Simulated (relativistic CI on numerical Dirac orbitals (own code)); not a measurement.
**Radial parameters of Cf59+**

These numbers are calculated, not measured: Dirac-Coulomb-Breit CI, orbitals from a KLI potential per configuration, a model potential for QED, unscaled Slater integrals (own radial code, finite nucleus).

Slater integrals F^k, G^k are unscaled and averaged over j, outside the closed core [Ar] 3d10; ζ comes from projecting the Hamiltonian with its Breit term on Σ l·s of the shell.

- 4s2 4p6 4d3: F^2(4d,4d) = 354890, F^4(4d,4d) = 241880, ζ(4d) = 263810 cm⁻¹; <r>(4d) = 0.28, <r^2>(4d) = 0.0898 (bohr units).
- 4s2 4p6 4d2 4f: F^2(4d,4d) = 354700, F^4(4d,4d) = 241750, ζ(4d) = 263550, F^2(4d,4f) = 359550, F^4(4d,4f) = 232630, G^1(4d,4f) = 343120, G^3(4d,4f) = 244240, G^5(4d,4f) = 181830, ζ(4f) = 56834 cm⁻¹; <r>(4d) = 0.2801, <r^2>(4d) = 0.08992, <r>(4f) = 0.2557, <r^2>(4f) = 0.07366 (bohr units).
- 4s2 4p5 4d4: ζ(4p) = 2.2476e+06, F^2(4d,4d) = 354840, F^4(4d,4d) = 241840, F^2(4p,4d) = 353720, G^1(4p,4d) = 433560, G^3(4p,4d) = 278360, ζ(4d) = 263160 cm⁻¹; <r>(4p) = 0.2798, <r^2>(4p) = 0.08912, <r>(4d) = 0.28, <r^2>(4d) = 0.08982 (bohr units).

Task: Give the Racah parameters of the d shell in 4s2 4p6 4d3.

Result: B = F²/49 − 5F⁴/441 = 4500 cm⁻¹ and C = 35F⁴/441 = 19197 cm⁻¹.

Averages of the first 10 configurations, taken without configuration mixing, which lowers the lowest level and can move excited configurations by several eV; other configurations of the list can lie among them:

```csv
Configuration,Parity,States,Average energy above the lowest level (eV)
4s2 4p6 4d3,even,120,150.7
4s2 4p6 4d2 4f,odd,630,501.2
4s2 4p5 4d4,odd,1260,603.4
4s 4p6 4d4,even,420,1072.4
4s 4p6 4d3 4f,odd,3360,1419.5
4s2 4p6 4d 4f 5s,odd,280,1581.0
4s2 4p6 4d2 5s,even,90,1231.6
4s2 4p6 4d2 5p,odd,270,1439.7
4s2 4p6 4d2 5d,even,450,1651.0
4s2 4p5 4d3 5s,odd,1440,1681.7
```

Cost: the run behind this took 2.6 s (wall time) on one thread of Arm Neoverse N1. The host was shared with other jobs.
